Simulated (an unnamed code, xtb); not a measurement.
# CH6AlFGe: which of two structures lies lower

Structure X: `[CH3][Al]([F])[GeH3]`, a singlet. Structure Y: a singlet given by its coordinates. Both are isolated molecules in the gas phase, relaxed with PBE0-D3(BJ)/def2-SVP.

X (Å):

```yaml
atoms:
  - { symbol: C, position_ang: [0.0245, -0.7379, 2.1297] }
  - { symbol: Al, position_ang: [-1.7492, -0.5480, 1.3584] }
  - { symbol: F, position_ang: [-2.9368, -1.5907, 1.9107] }
  - { symbol: Ge, position_ang: [-2.4388, 1.0830, -0.3593] }
  - { symbol: H, position_ang: [0.0379, -0.3180, 3.1507] }
  - { symbol: H, position_ang: [0.8011, -0.2161, 1.5489] }
  - { symbol: H, position_ang: [0.3089, -1.7991, 2.2189] }
  - { symbol: H, position_ang: [-2.0382, 0.6000, -1.7714] }
  - { symbol: H, position_ang: [-3.9580, 1.3391, -0.3822] }
  - { symbol: H, position_ang: [-1.7401, 2.4453, -0.1564] }
```

Y (Å):

```xyz
10

C     1.1818   -0.1246   -0.8220
Al   -0.2368    1.1954   -0.7645
F    -0.0008    2.6970   -1.4652
Ge   -2.5400    0.7205    0.3638
H     1.4059   -0.5192    0.1816
H     2.1045    0.3063   -1.2409
H     0.8902   -0.9833   -1.4485
H    -1.9340    0.8128   -1.2225
H    -1.6238   -0.5836    0.5115
H    -1.1324    1.5981    0.7421
```

Close contacts (Å): C1–Al2 1.94, Al2–F3 1.67, Al2–Ge4 2.61, C1–H5 1.10, C1–H6 1.10, C1–H7 1.10, Al2–H8 1.80, Al2–H10 1.80, Ge4–H8 1.70, Ge4–H9 1.60, Ge4–H10 1.70.

Runs give these differences E(Y) − E(X): GFN2-xTB −0.625 eV; HF/STO-3G +3.184 eV (at GFN2-xTB geometries); r2SCAN-D4/def2-SVP +0.398 eV (at GFN2-xTB geometries).

Task: Which of the two would you expect CCSD(T)/def2-SVP + ΔMP2/def2-TZVPP electronic energies to favour?

Result: Structure X; the calculation gives E(Y) − E(X) = +0.330 eV.

The same difference at several levels:

```
                             level              geometry  E(Y) − E(X) (eV)  departure from the last row (eV)  job, with rough time for the two
                          GFN2-xTB              GFN2-xTB              −0.625                            −0.955                      optimisation
                         HF/STO-3G              GFN2-xTB              +3.184                            +2.854              single point, 0.34 s
                r2SCAN-D4/def2-SVP              GFN2-xTB              +0.398                            +0.068               single point, 3.6 s
              PBE0-D3(BJ)/def2-SVP  PBE0-D3(BJ)/def2-SVP              +0.318                            −0.013                optimisation, 35 s
                       HF/def2-SVP  PBE0-D3(BJ)/def2-SVP              +0.653                            +0.323           part of the CCSD(T) run
                      MP2/def2-SVP  PBE0-D3(BJ)/def2-SVP              +0.475                            +0.144           part of the CCSD(T) run
                  CCSD(T)/def2-SVP  PBE0-D3(BJ)/def2-SVP              +0.394                            +0.064                      single point
CCSD(T)/def2-SVP + ΔMP2/def2-TZVPP  PBE0-D3(BJ)/def2-SVP              +0.330                                                  single point, 25 s
```

GFN2-xTB puts the two in the other order. The largest departure from CCSD(T)/def2-SVP + ΔMP2/def2-TZVPP is that of HF/STO-3G, 2.854 eV. A small imaginary or near-zero mode remains, so no thermal terms are given. The last row adds to CCSD(T) the change of the MP2 difference between the two basis sets, here −0.064 eV.

The correlated steps freeze 16 core orbitals; the filled d shell of Ge is correlated, in a basis made for valence electrons. Codes used: unnamed code, xtb 6.7.1; the last row on 2 threads of Arm Neoverse V2 on a shared host.
